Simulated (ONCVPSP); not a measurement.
# Scattering properties, ONCV potential for francium (Fr)

- Element: francium
- Generator: ONCVPSP 4.0.1
- Type: optimised norm-conserving Vanderbilt (ONCV)
- Functional: PBE
- Relativity: fully relativistic
- Frozen core: [Xe] 4f14 5d10
- Valence charge: 9
- Reference configuration: 6s2 6p6 (charge +1)
- Partial waves: 6s: rc 2.70 bohr, ncon 4, nbas 7, qcut 4.5 1/bohr, 3 projectors, debl 2.6 Ha; 6p: rc 2.50 bohr, ncon 4, nbas 8, qcut 3 1/bohr, 2 projectors, debl 3 Ha; d scattering state at 0.44 Ha: rc 2.25 bohr, ncon 4, nbas 7, qcut 4.6 1/bohr, 2 projectors, debl 0.8 Ha
- Local potential: polynomial inside 1.75 bohr (lpopt 5, dvloc0 -1 Ha)
- Core correction: Teter function fitted to the true core (icmod 2), fcfact 0.55

Open shells are filled in proportion to 2j + 1.

In the d channel the program set the typed energies aside and used 0.050, 0.850 Ha (j = l + 1/2; the other j can differ).

The phase is arctan(r·R′/R) of the radial function R(r), unwrapped; energies in Ha, scanned from -3 to 5 Ha. A pole is an energy at which the radial function vanishes at the test radius. The pseudo phase is shifted by a multiple of π to meet the all-electron one at the reference energy, and phase errors are pseudo minus all-electron; the curves can meet again beyond the range given. Levels narrower than the energy grid can be missing from the lists of poles.

```tsv
channel	radius (bohr)	reference energy (Ha)	poles, all-electron	poles, pseudo	unbroken range about the reference energy with phases within 0.05 rad	phase error 1 Ha above the reference energy (rad)
s	2.75	-1.23	-1.03, 2.58	-1.03, 2.58	the whole range	-0.000
p3/2	2.54	-0.59	0.20, 4.92	0.19, 3.13	below 3.0	-0.002
p1/2	2.54	-0.76	-0.22, 4.24	-0.22, 3.60, 4.82	below 3.6	-0.002
d5/2	2.28	0.05	-2.17, 2.38	-1.44, 2.42	-1.2 to 3.9	+0.000
d3/2	2.28	0.05	-2.37, 2.23	-1.46, 2.27	-1.3 to 3.7	+0.000
```

Note: ghosts flagged at negative energy: d5/2 at -39.8 eV, d3/2 at -40.2 eV (a further GHOST(-) flag falls on a real empty level of the atom); GHOST(+) flagged for s at 67.7 eV, p3/2 at 84.9 eV, p1/2 at 103.9 eV. A true bound ghost makes a file unfit for plane-wave use.

Phases in the p1/2 channel:

```csv
E (Ha),all-electron,pseudo
-2.98,1.331,1.331
-2.76,1.313,1.312
-2.54,1.290,1.289
-2.32,1.259,1.258
-2.10,1.217,1.216
-1.88,1.155,1.153
-1.66,1.050,1.048
-1.44,0.842,0.839
-1.22,0.312,0.308
-1.00,-0.663,-0.665
-0.78,-1.196,-1.196
-0.56,-1.411,-1.412
-0.34,-1.526,-1.526
-0.12,-1.603,-1.604
0.10,-1.665,-1.667
0.32,-1.726,-1.729
0.54,-1.794,-1.798
0.76,-1.882,-1.889
0.98,-2.019,-2.030
1.20,-2.276,-2.296
1.42,-2.832,-2.866
1.64,-3.634,-3.655
1.86,-4.103,-4.109
2.08,-4.319,-4.320
2.30,-4.434,-4.434
2.52,-4.506,-4.507
2.74,-4.556,-4.557
2.96,-4.593,-4.596
3.18,-4.621,-4.630
3.40,-4.645,-4.664
3.62,-4.665,-4.719
3.84,-4.683,-7.350
4.06,-4.700,-7.770
4.28,-4.715,-7.809
4.50,-4.731,-7.830
4.72,-4.746,-7.847
4.94,-4.762,-7.862
```

Timing: the ONCVPSP run behind this needed 7.6 s on one thread (processor not recorded).
